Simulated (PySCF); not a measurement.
## Heavy-atom effects in Au(SPMe3)Br (SMILES C[P+](C)(C)[S-]->[Au][Br])

Geometry (Å), atoms numbered from 1 in this order:
```xyz
16

Au   -0.782   -1.606   -2.502
S    -1.091   -1.920   -0.195
P    -0.148   -0.226    0.350
C    -0.937    1.279   -0.271
C    -0.166   -0.117    2.157
C     1.585   -0.157   -0.166
H    -0.428    2.171    0.123
H    -1.991    1.277    0.042
H    -0.896    1.272   -1.369
H     0.346    0.794    2.498
H    -1.209   -0.109    2.502
H     0.336   -1.003    2.573
H     1.622   -0.149   -1.265
H     2.098   -1.059    0.196
H     2.071    0.744    0.238
Br   -0.444   -1.225   -4.844
```

Level of theory for the GIAO shieldings: PBE0/pcSseg-1 (x2c-TZVPall-2c with s functions decontracted on Au, x2c-TZVPall-2c with s functions decontracted on Br, pcSseg-1 with s functions decontracted on S, pcSseg-1 with s functions decontracted on P), gas phase, Gaussian nuclear model, PBE0-D3(BJ)/def2-SVP geometry (PySCF 2.14.0).

Equivalent atoms are averaged.

Isotropic shieldings, spin-free X2C:
```tsv
atoms	σ (ppm)
Au1	6989
Br16	2797
S2	654.6
P3	296.1
C4/C5/C6	159.6
H7/H8/H9/H10/H11/H12/H13/H14/H15	29.44
```

(1) Give the shieldings of the two-component calculation and the changes.

(2) How much does spin–orbit coupling lower the total energy, and what happens to the HOMO–LUMO gap?

Answers

(1) 
| atoms | place against the nearest atom past Zn | spin change | σ, full (ppm) |
| --- | --- | --- | --- |
| Au1 | itself | +4985 | 11974 |
| Br16 | itself | +287 | 3083 |
| S2 | bonded | +22.2 | 676.8 |
| P3 | 2 bonds away | +27.0 | 323.1 |
| C4/C5/C6 | 3 bonds away | +2.4 | 162.0 |
| H7/H8/H9/H10/H11/H12/H13/H14/H15 | 4 bonds away | +0.04 | 29.48 |

Spin change: spin–orbit X2C less spin-free X2C; at a heavy nucleus it also holds the spin-dependent field terms, which shield all compounds of the element alike (a few ppm at F already). Among H and C the largest spin change is at C4/C5/C6 (3 bonds away): shielded by 2.4 ppm, so its chemical shift falls against a spin-free estimate.

(2) With screened-nuclear spin–orbit coupling the energy falls by 514.4 eV, nearly all of it in the cores of the heavy atoms; the gap goes from 5.83 to 5.67 eV.

Run times: of two timed runs behind this (inputs of 16 atoms), the shorter took 6.5 min of wall time and the longer 25 min, on one thread of Arm Neoverse V1. The hosts were shared, so the times are rough.
